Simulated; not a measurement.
Reactions of C2H8FNSi, SMILES `FCNC[SiH3]`.

Computed with an electronic-structure code on PBE0-D4/def2-TZVP structures; ΔE is electronic, products minus reactants. CBS: MP2 limit from def2 TZ/QZ plus the TZ coupled-cluster correction, frozen cores. This one scheme is used for every species. Triplets are unrestricted, without spin–orbit coupling. Elements past krypton have def2 core potentials. For Cd outer-core shells are correlated without core-valence functions, which leaves a few kJ/mol of doubt a bond. Each species was taken in one conformer, which may not be the lowest.

(1) Order these by ΔE at CCSD(T)/CBS, lowest first. (Estimate.)
A. `FCNC[SiH3]` → `[CH2]` (triplet) + `FCN[SiH3]`
B. `FCNC[SiH3]` + `C#CO` → `C#COC[SiH3]` + `NCF`
C. `FCNC[SiH3]` → `C[SiH2]C(N)F`
D. `FCNC[SiH3]` + `COB[SiH3]` → `[SiH3]BO[SiH3]` + `CCNCF`
E. `FCNC[SiH3]` → `CNCF` + `[SiH2]`
F. `FCNC[SiH3]` + `[OH][Cd][OH]` → `[OH][Cd][O][SiH3]` + `CNCF`
G. `FCNC[SiH3]` + `CCCl` → `CC(Cl)CF` + `NC[SiH3]`

Largest T1 diagnostic: 0.017, for `[OH][Cd][OH]`.

## Answers

(1) D (-147.1 kJ/mol), F (-120.2 kJ/mol), C (-61.6 kJ/mol), G (+0.5 kJ/mol), B (+18.4 kJ/mol), E (+221.6 kJ/mol), A (+351.4 kJ/mol).

Wall times of runs on species here (3 to 13 atoms): PBE0-D4/def2-TZVP relaxation (17 runs), 1.3 s to 2 min each; PBE0-D4/def2-TZVP vibrational analysis (16 runs), 0.9 s to 6.8 min each. They ran on 2 to 4 threads of various AMD EPYC, Arm Neoverse and Intel Xeon processors (where recorded). Some hosts were shared with other jobs. The program was a development build.
